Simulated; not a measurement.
`COB(C)[SiH3]` → `[CH2]` (triplet) + `CB(O)[SiH3]` at 600 K and 1 bar (formal loss of a carbene).

Program: an electronic-structure code. Geometries: PBE0-D4/def2-TZVP. ΔE: electronic, gas phase. CCSD(T)/CBS is the MP2 limit (def2-TZVPP, def2-QZVPP) plus CCSD(T) − MP2 in def2-TZVPP, frozen cores. This one scheme is used for every species. Triplets are unrestricted, without spin–orbit coupling. Each species was taken in one conformer, which may not be the lowest.

```csv
species,CCSD(T)/CBS energy (Eh),H − E (kJ/mol),S (J/(mol·K))
`COB(C)[SiH3]`,-470.59637,357.6,488.0
`[CH2]` (triplet),-39.09499,66.5,220.8
`CB(O)[SiH3]`,-431.35573,271.6,430.6
```

H − E and S are ideal-gas, rigid-rotor, harmonic terms from PBE0-D4/def2-TZVP, for one conformer and one mirror image of each species, with the whole ground term of open shells counted as degenerate. 1 Eh = 2625.50 kJ/mol, R = 8.31446 J/(mol·K).

Question: By hand: ΔE, ΔH, ΔS and ΔG.

Answer: ΔE = (-39.09499) + (-431.35573) − (-470.59637) = 0.14565 Eh = 382.4 kJ/mol. Δ(H − E) = 66.5 + 271.6 − 357.6 = -19.5, so ΔH = 362.9 kJ/mol. ΔS = 220.8 + 430.6 − 488.0 = 163.4 J/(mol·K). ΔG = 362.9 − 600 × (163.4)/1000 = 264.9 kJ/mol.

Question: By hand: the equilibrium constant, and the temperature at which ΔG would vanish if ΔH and ΔS stayed fixed.

Answer: log₁₀ K = −ΔG/(RT ln 10) = -23.1. ΔG = 0 at ΔH/ΔS = 2221 K.

The number of gas molecules changes by +1, which sets the sign of ΔS. A doubt of 5 kJ/mol in ΔE shifts log₁₀ K by 0.4 here. Other conformers and mirror images would add mixing entropy, several J/(mol·K) or more a flexible species. Modes under 60 cm⁻¹, often nearly free rotors, make the harmonic entropy too high. A triplet takes part, so the spin changes. These are equilibria of isolated gas molecules and say nothing of rates. Largest T1 diagnostic: 0.014 (customary marks: 0.02 for closed shells, 0.045 for open ones).

Wall-clock times of runs on species here (3 to 14 atoms): PBE0-D4/def2-TZVPP single point (3 runs), 0.5 to 3.8 s each; PBE0-D4/def2-TZVP relaxation (3 runs), 2.4 to 63 s each; MP2/def2-QZVPP single point (2 runs), 18 to 36 s each; CCSD(T)/def2-TZVPP single point (3 runs), 1 s to 4.9 min each. They ran on 2 to 4 threads of various AMD EPYC and Intel Xeon processors. The hosts were shared, so the times are rough. The program was a development build.
